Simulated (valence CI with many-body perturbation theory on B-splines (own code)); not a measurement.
Values are calculated unless marked as measured or tabulated.
## Sensitivity of CI+MBPT for Es LXXXV

Method: configuration interaction combined with many-body perturbation theory (CI+MBPT): five valence electrons over a frozen Dirac-Fock core [Ne], radial functions for each j: 6 s, 6 p, 5 d, 3 f, 1 g, with the one-electron correlation potential Σ1, the two-electron term Σ2, the three-electron term Σ3, Breit, model QED; selected CI, second order for the rest, scaled by the run's own slope (own B-spline code, finite nucleus).

No measured spectrum was set against this ion. As an estimate, large intervals hold to a few tenths of a per cent, small ones and those within an open d or f shell to about a per cent. Among the levels kept, up to 830 cm⁻¹ of a level comes from second order outside the variational space, and about a tenth of that is noise between levels of different J, which matters for small intervals.

The reference run has the lowest level (3s^2 3p1/2^2 3p3/2) J=3/2 and an ionisation energy of 12109.2 eV. Its largest variational space holds 10000 state functions.

Levels are named by their leading jj configuration (3d3/2^4 stands for four electrons in 3d with j = 3/2), which in mixed levels can hold well under half, so a name can repeat and another be missing. Letters in brackets count levels of one name in rising energy.

Changed runs:
A. core polarisation of operators on → off
B. highest l in the core sums 6 → 5
C. logarithmic knot step 0.27 → 0.33
D. scale of Σ1 1 → -1 (bad on purpose)

Excitation energies of the reference run in cm⁻¹, and shifts in cm⁻¹:

| Level | Reference | A | B | C | D |
| --- | --- | --- | --- | --- | --- |
| (3s^2 3p1/2^2 3d3/2) J=3/2 | 2707800 | 0 | -124 | +9.4 | +5739 |
| (3s^2 3p1/2^2 3d5/2) J=5/2 | 5378580 | 0 | -97 | +7.8 | +489 |
| (3s^2 3p1/2 3p3/2^2) J=3/2 | 12047300 | 0 | +10 | -1.1 | -7386 |
| (3s^2 3p1/2 3p3/2^2) J=5/2 | 12170500 | 0 | +10 | -0.9 | -7371 |
| (3s^2 3p1/2 3p3/2^2) J=1/2 | 12357000 | 0 | +9.2 | -0.8 | -7392 |
| (3s 3p1/2^2 3p3/2^2) J=5/2 | 14353300 | 0 | -14 | -1.1 | -1244 |
| (3s^2 3p1/2 3p3/2 3d3/2) J=3/2 [a] | 14602100 | 0 | -69 | +4.3 | -1476 |
| (3s 3p1/2^2 3p3/2^2) J=1/2 | 14691000 | 0 | -47 | +2.3 | -1394 |
| (3s^2 3p1/2 3p3/2 3d3/2) J=5/2 [a] | 14704700 | 0 | -112 | +8.3 | -1638 |
| (3s^2 3p1/2 3p3/2 3d3/2) J=1/2 [a] | 14763400 | 0 | -97 | +6.9 | -1595 |
| (3s^2 3p1/2 3p3/2 3d3/2) J=3/2 [b] | 14784700 | 0 | -91 | +6.4 | -1544 |
| (3s^2 3p1/2 3p3/2 3d3/2) J=7/2 | 14836800 | 0 | -114 | +8.6 | -1656 |
| Ionisation energy (eV) | 12109.2 | 0 | +0.003 | +0.0005 | -2.0 |

No effect on these energies: A.

Cost: 5 timed runs behind this took 26 to 27 s of wall time each (median 26 s), on one thread of Arm Neoverse N1. The hosts were shared, so the times are rough.
